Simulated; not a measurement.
The first iterations of a band of GeH4O + H2 (8 atoms, charge 0, multiplicity 1).

These are results of RKS B3LYP-D4/def2-SVP, not measurements.

```yaml
movable_images: 9
climbing_image: yes
spring: 5.0 eV/Å²
optimiser: quadratic models (default)
start_path: through a guess of the saddle point
force_threshold: 0.05 eV/Å
iteration_limit: 60
end_points: relaxed
```

First end point:

```xyz
8
Properties=species:S:1:pos:R:3
Ge -0.321 0.486 -0.238
O 0.153 -0.058 1.408
H -0.604 -0.315 1.952
H 1.007 0.874 -0.901
H -1.272 1.701 -0.138
H -1.020 -0.663 -1.003
H 1.568 -2.798 2.126
H 1.296 -2.112 1.932
```

Last end point:

```xyz
8
Properties=species:S:1:pos:R:3
Ge 0.370 0.106 -0.419
O -0.543 -0.780 2.522
H -0.926 -1.574 2.122
H 0.865 0.450 -1.841
H 0.215 1.399 0.392
H -0.973 -0.636 -0.538
H 1.417 -0.820 0.232
H 0.380 -1.029 2.668
```

| iteration | highest image above the first end (eV) | largest band force component (eV/Å) |
| --- | --- | --- |
| 1 | 3.176 | 9.687 |
| 2 | 2.098 | 2.217 |
| 3 | 1.723 | 1.945 |
| 4 | 1.721 | 0.793 |
| 5 | 1.673 | 1.266 |
| 6 | 1.769 | 0.600 |
| 7 | 1.694 | 0.742 |
| 8 | 1.997 | 1.157 |
| 9 | 1.961 | 0.332 |
| 10 | 1.944 | 0.670 |
| 11 | 1.936 | 0.269 |

Q: Does the band converge within its limit, and where does its top end?

A: It converged. It ended after 34 iterations with the highest image 1.900 eV above the first end. The profile has 2 maxima (images 5, 8) with wells between them (image 7): this band takes more than one step, which may be the mechanism or a detour left from its start path. Neighbouring images differ by up to 1.8 eV, so the band resolves the path poorly. A vibrational analysis at the climbing image gives one clearly imaginary mode, 1369i cm⁻¹: a first-order saddle point. The orbitals stay closed-shell, which can raise the energy where a bond breaks towards radicals; this wasn't checked here.

Run time: 8.9 min on 1 thread of Arm Neoverse V2, with other jobs on the host, peak memory 0.18 GiB.
